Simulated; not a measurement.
The numbers below are computed, except where a source is named.
Species: the protactinium ion Pa2+. Configuration: [Rn] 5f(up 1, down 1) 6d(up 0.5, down 0.5) (fractional occupations, a model configuration). Level of theory: non-relativistic Kohn-Sham, LDA (Slater exchange, Perdew-Wang correlation), spin-polarised, spherical densities, point nucleus; relativity is left out, which matters for an element this heavy (a radial shooting solver on a logarithmic mesh with Libxc functionals).

Radial electron density D(r) = 4 pi r^2 rho(r):

| r (bohr) | D(r) (e/bohr) |
|---|---|
| 0.002973 | 35.14 |
| 0.004062 | 53.85 |
| 0.005505 | 76.27 |
| 0.007521 | 99.42 |
| 0.01019 | 114.9 |
| 0.01381 | 117.4 |
| 0.01887 | 110.6 |
| 0.02558 | 113.7 |
| 0.03494 | 140.9 |
| 0.04736 | 167.5 |
| 0.06418 | 158.8 |
| 0.08768 | 144.0 |
| 0.1188 | 161.6 |
| 0.1623 | 142.8 |
| 0.22 | 105.6 |
| 0.2982 | 120.0 |
| 0.4073 | 86.62 |
| 0.5521 | 40.96 |
| 0.7542 | 35.58 |
| 1.022 | 20.90 |
| 1.396 | 10.30 |
| 1.893 | 6.931 |
| 2.565 | 2.806 |
| 3.504 | 0.5496 |
| 4.749 | 0.06650 |
| 6.488 | 0.004129 |

D(r) has 4 maxima, at r = 0.0124, 0.0513, 0.129, 0.308 bohr, and minima at 0.0213, 0.0849, 0.225 bohr, inside which lie 1.92, 11.41, 30.85 electrons.

Run time: the run behind this took 0.3 s on one thread (processor not recorded).
